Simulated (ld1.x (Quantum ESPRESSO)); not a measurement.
# How hard is this Ge ultrasoft potential?

| Item | Value |
| --- | --- |
| Element | Ge |
| Generator | ld1.x (Quantum ESPRESSO) 7.5 |
| Type | ultrasoft |
| Functional | LDA (PZ) |
| Relativity | scalar-relativistic |
| Frozen core | [Ar] 3d10 |
| Valence charge | 4 |
| Reference configuration | 4s2 4p2 |
| Partial waves | 4s (bound): rcut 1.40, rcutus 1.85 bohr; 4s channel at -0.05 Ry: rcut 1.40, rcutus 1.85 bohr; 4p (bound): rcut 1.55, rcutus 2.15 bohr; 4p channel at 1.85 Ry: rcut 1.55, rcutus 2.15 bohr; 4d channel at 0.3 Ry: rcut 1.50, rcutus 1.95 bohr; 4d channel at 1.85 Ry: rcut 1.50, rcutus 1.95 bohr |
| Local potential | all-electron potential smoothed inside 1.40 bohr (lloc = -1) |
| Core correction | none |
| Augmentation charge | PSQ, inside the norm-conserving radii |

The pseudo-atom Hamiltonian at the reference potential is diagonalised in spherical Bessel functions j_l(qr) that vanish at 20 bohr, with q² up to the cutoff. All-electron valence levels (Ry): 4s -0.8782, 4p -0.2978.

Question: How do the lowest levels (Ry) of each channel move with the cutoff, and are there ghosts?

Answer:

```
cutoff (Ry)     s #1     p #1     d #1    d #2    f #1    f #2  Σ f·Δε (mRy)
          8  -0.8765  -0.2956   0.0565  0.1355  0.1099  0.2346           8.2
         10  -0.8776  -0.2969   0.0565  0.1355  0.1099  0.2346           3.1
         12  -0.8780  -0.2975   0.0565  0.1355  0.1099  0.2346           1.2
         15  -0.8781  -0.2978   0.0565  0.1355  0.1099  0.2346           0.6
         18  -0.8781  -0.2978  -0.1733  0.0566  0.1099  0.2346           0.4
         21  -0.8782  -0.2978  -0.8039  0.0566  0.1099  0.2346           0.2
        400  -0.8783  -0.2979  -1.5154  0.0566  0.1099  0.2346           0.0
```

Result: ghost state, extra bound levels that the all-electron valence spectrum of the same l lacks: d at -20.6 eV (a true bound ghost makes a file unfit for plane-wave use); 10 mRy is reached at 8 Ry and 1 mRy at 15 Ry.

Timing: the run behind this took 2.4 s on one thread (processor not recorded).
